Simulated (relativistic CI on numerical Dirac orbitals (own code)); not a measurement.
# What each ingredient does to the levels of Fm71+

Base calculation: Dirac-Coulomb-Breit CI, separate exchange-only KLI orbitals for each configuration, QED by a radiative potential, unscaled Slater integrals.

CI space (outside the closed core [Ar]): 3d10.4s, 3d10.4p, 3d10.4d, 3d10.4f, 3d10.5s, 3d10.5p, 3d10.5d, 3d10.5f, 3d10.5g, 3d9.4p2, 3d9.4s2, 3d8.4s.4p2, 3d10.6s, 3d9.4p.4d, 3d10.6p, 3d10.6d, 3d9.4s.4p, 3d9.4p.4f, 3d8.4s.4d2, 3d10.6f, 3d9.4d2, 3d8.4s.4f2, 3d9.4d.4f, 3d10.7s, 3d9.4s.4d, 3d9.4f2, 3d9.4s.4f, 3d10.8s, 3d8.4s2.4p, 3d9.4s.5s, 3d8.4s2.4d, 3d9.4s.5p, 3d8.4s2.4f, 3d8.4s.4p.4d, 3d9.4s.5d, 3d9.4s.5f. Levels of other configurations are missing.

Variants: (1) valence Slater integrals scaled by 0.9; (2) Breit term removed; (3) non-relativistic limit. Shifts of the energy above 3d10.4s 2S_1/2, in eV, for the lowest level and the first level of each name with at least 55 % of one term (blank where a level changes its place among those of its configuration and J or its character, or is not in the variant):

| Level | Base | Δ(1) | Δ(2) | Δ(3) |
| --- | --- | --- | --- | --- |
| 3d10.4s 2S_1/2 | 0.00 | 0.00 | 0.00 | 0.00 |
| 3d10.4p 2P°_1/2 | 173.30 | -0.36 | -4.10 | -40.06 |
| 3d10.4p 2P°_3/2 | 683.95 | -0.38 | +0.71 | -550.70 |
| 3d10.4d 2D_3/2 | 924.80 | -0.40 | +1.87 | -570.40 |
| 3d10.4d 2D_5/2 | 1025.47 | -0.42 | +3.56 | -671.07 |
| 3d10.4f 2F°_5/2 | 1274.61 | -0.50 | +4.50 | -670.22 |
| 3d10.4f 2F°_7/2 | 1305.85 | -0.50 | +5.66 | -701.46 |
| 3d10.5s 2S_1/2 | 2332.49 | -0.47 | +3.45 | -356.37 |
| 3d10.5p 2P°_1/2 | 2416.50 | -0.47 | +1.59 | -373.90 |
| 3d10.5p 2P°_3/2 | 2660.15 | -0.46 | +3.71 | -617.56 |
| 3d10.5d 2D_3/2 | 2776.82 | -0.47 | +4.27 | -626.33 |
| 3d10.5d 2D_5/2 | 2826.46 | -0.48 | +5.15 | -675.98 |
| 3d10.5f 2F°_5/2 | 2938.40 | -0.49 | +5.64 | -675.01 |
| 3d10.5f 2F°_7/2 | 2955.70 | -0.49 | +6.13 | -692.30 |

At this charge energies of transitions that change n are usually good to better than 1 %, and those within a shell (Δn = 0) to a few per cent.

Ionisation energy from the two ground configurations alone: base 5859.86 eV; Breit term removed 5866.85 eV. The NIST ASD value (theoretical) is 5860 eV.

LS names give the leading component of a level, which can be under half, so a name can repeat, a term be missing and a line seem to break the LS rules.

Timing: 4 timed runs behind this took 2 to 3.9 s of wall time each, on one thread (processor not recorded).
